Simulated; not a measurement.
The numbers below are computed, except where a source is named.
Q: Numerical settings for neutral seaborgium, [Rn] 5f14 6d4 7s2. Code: a radial shooting solver on a logarithmic mesh with Libxc functionals. Model: Dirac Kohn-Sham, BLYP, spin-unpolarised, spherical densities, point nucleus; open shells are shared between the two j in proportion to 2j + 1. The defaults (mesh step 0.008 in ln r, mesh end at 40 bohr or more with all orbitals vanishing there, Anderson mixing 0.5 over 9 steps, residual threshold near 1e-9 with the energy settled to 1e-9 hartree or 1e-11 of itself, here a cap of 95 iterations) give E = -40829.904 hartree and 6d5/2 at -3.053 eV in 15 iterations. Run on one thread of a shared host, so times are rough (Intel(R) Xeon(R) Platinum 8488C): 0.25 s of CPU time, 0.25 s wall, 15 iterations on 2728 mesh points. One setting is changed at a time: mesh step in ln r 0.005; mesh step in ln r 0.05; mesh step in ln r 0.2; mesh end (bohr) 8; mesh end (bohr) 3; residual threshold 0.01; residual threshold 1e-16; mixing 1.5; linear mixing, mixing 1; linear mixing, mixing 0.2; mixing history 2; iteration cap 5. Which runs fail to converge, and which converge to a wrong energy?

A: Not converged within the cap: mesh step in ln r 0.2; residual threshold 1e-16; linear mixing, mixing 1; iteration cap 5. Settled on a wrong energy, with an occupied level pushed above zero by the early mesh end: mesh end (bohr) 3 (+3.2 hartree). Apart from these: settings that end as converged yet miss the energy by more than 1 mhartree: mesh end (bohr) 8 (+0.0049 hartree).
